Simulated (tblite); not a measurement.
Compound: CH5Cl4PSi2.
SMILES with atom numbers: `[Cl:1][SiH2:2][PH:3][SiH2:4][C:5]([Cl:6])([Cl:7])[Cl:8]` (hydrogens: H9, H10 on Si2; H11 on P3; H12, H13 on Si4)

Computed with GFN2-xTB (tblite), gas phase: L-BFGS steps from a force-field or distance-geometry start until the largest atomic force falls under 0.01 eV/Å.

Step 105: E = -786.9238 eV
```
atom  x, y, z in Å  |  force x, y, z in eV/Å
Cl1     2.4939   -1.3860    1.2739   -0.010   0.003   0.002
Si2     2.0785    0.5279    0.8059    0.008   0.002   0.021
P3      0.9427    0.7114   -1.1358   -0.023   0.017   0.032
Si4    -0.7327   -0.7306   -0.9515   -0.007  -0.013  -0.003
C5     -2.0017    0.1793    0.2059   -0.016   0.023  -0.003
Cl6    -1.9609    1.9266   -0.0927    0.004  -0.046   0.003
Cl7    -1.6034   -0.1074    1.9131    0.017  -0.003  -0.037
Cl8    -3.6391   -0.4230   -0.0926    0.028   0.027   0.013
H9      3.3460    1.2262    0.5891   -0.028  -0.004   0.005
H10     1.3033    1.1221    1.8891    0.015   0.004  -0.038
H11     1.7553   -0.1551   -1.8463   -0.008  -0.013   0.005
H12    -1.3969   -0.8448   -2.2487    0.003   0.014  -0.001
H13    -0.5893   -2.0462   -0.3272    0.017  -0.009   0.001
```

Step 106: E = -786.9240 eV
```
atom  x, y, z in Å  |  force x, y, z in eV/Å
Cl1     2.4867   -1.3865    1.2721    0.001  -0.027   0.006
Si2     2.0781    0.5274    0.8052   -0.033  -0.008   0.031
P3      0.9403    0.7148   -1.1334   -0.038   0.024   0.017
Si4    -0.7316   -0.7319   -0.9507   -0.002  -0.019  -0.001
C5     -2.0004    0.1797    0.2052   -0.002   0.021  -0.014
Cl6    -1.9595    1.9259   -0.0967    0.004  -0.026  -0.002
Cl7    -1.5978   -0.1028    1.9109    0.019  -0.011  -0.011
Cl8    -3.6376   -0.4214   -0.0885    0.006   0.015   0.008
H9      3.3453    1.2221    0.5918    0.007   0.020  -0.002
H10     1.2991    1.1166    1.8879    0.017   0.017  -0.030
H11     1.7526   -0.1465   -1.8492    0.002  -0.021   0.000
H12    -1.3952   -0.8504   -2.2478    0.003   0.016  -0.001
H13    -0.5843   -2.0467   -0.3244    0.014   0.001  -0.002
```

Step 107: E = -786.9244 eV
```
atom  x, y, z in Å  |  force x, y, z in eV/Å
Cl1     2.4688   -1.3918    1.2838   -0.002  -0.012   0.002
Si2     2.0811    0.5251    0.8072   -0.036  -0.014   0.046
P3      0.9392    0.7201   -1.1275   -0.027   0.012   0.000
Si4    -0.7312   -0.7291   -0.9526    0.000  -0.017   0.003
C5     -2.0018    0.1778    0.2046   -0.004   0.018  -0.016
Cl6    -1.9776    1.9228   -0.1057    0.004  -0.031  -0.002
Cl7    -1.5882   -0.0935    1.9094    0.015  -0.011  -0.012
Cl8    -3.6348   -0.4399   -0.0801    0.011   0.019   0.012
H9      3.3557    1.2042    0.5872    0.005   0.018   0.000
H10     1.3094    1.1297    1.8875    0.026   0.011  -0.035
H11     1.7520   -0.1368   -1.8497   -0.007  -0.010   0.007
H12    -1.3934   -0.8421   -2.2508    0.002   0.014  -0.003
H13    -0.5837   -2.0461   -0.3309    0.013   0.004  -0.003
```

Step 108: E = -786.9250 eV
```
atom  x, y, z in Å  |  force x, y, z in eV/Å
Cl1     2.4083   -1.4060    1.3236   -0.011   0.039  -0.008
Si2     2.0906    0.5187    0.8153   -0.012  -0.019   0.081
P3      0.9367    0.7361   -1.1077   -0.011  -0.008  -0.027
Si4    -0.7312   -0.7192   -0.9610    0.000  -0.008   0.004
C5     -2.0071    0.1704    0.2024   -0.018   0.002  -0.018
Cl6    -2.0414    1.9094   -0.1366    0.006  -0.044   0.004
Cl7    -1.5548   -0.0629    1.9033   -0.001  -0.006  -0.024
Cl8    -3.6256   -0.5028   -0.0481    0.035   0.033   0.026
H9      3.3908    1.1433    0.5697   -0.030  -0.002   0.012
H10     1.3501    1.1783    1.8874    0.048  -0.013  -0.048
H11     1.7507   -0.1098   -1.8423   -0.016   0.003   0.003
H12    -1.3873   -0.8089   -2.2639   -0.001   0.008  -0.003
H13    -0.5842   -2.0462   -0.3598    0.012   0.013  -0.003
```

Question: Estimate the geometry and energy of step 109. (The exact step hangs on the optimiser's Hessian estimate; all steps are aligned on step 108, rigid shifts and turns removed.)

Answer: E = -786.9255 eV, largest force 0.058 eV/Å
```
atom  x, y, z in Å  |  force x, y, z in eV/Å
Cl1     2.4167   -1.4032    1.3220   -0.008   0.007   0.000
Si2     2.0889    0.5178    0.8161   -0.031  -0.020   0.045
P3      0.9364    0.7329   -1.1086    0.004  -0.018  -0.032
Si4    -0.7322   -0.7210   -0.9616    0.002   0.000   0.003
C5     -2.0059    0.1710    0.2020   -0.001  -0.017  -0.021
Cl6    -2.0357    1.9081   -0.1352    0.011   0.003  -0.006
Cl7    -1.5542   -0.0647    1.9021    0.010  -0.011   0.002
Cl8    -3.6253   -0.4956   -0.0470   -0.001   0.011   0.016
H9      3.3827    1.1506    0.5727    0.015   0.016   0.001
H10     1.3473    1.1745    1.8858    0.019   0.005  -0.012
H11     1.7515   -0.1151   -1.8410   -0.026   0.014   0.011
H12    -1.3888   -0.8073   -2.2642   -0.004   0.004  -0.007
H13    -0.5859   -2.0477   -0.3608    0.011   0.006  -0.001
```

The energy changes by -0.0005 eV. The first-order estimate −F·Δx gives -0.0008 eV and the mean of the old and new forces, exact on a quadratic surface, -0.0005 eV. The step makes an angle of 74° with the force vector and moves no atom by more than 0.011 Å.

What follows is the cost of the whole relaxation. Time: 3.7 s of wall time. Hardware: Arm Neoverse N1, one thread, shared host with 64 logical CPUs at a one-minute load of 61.
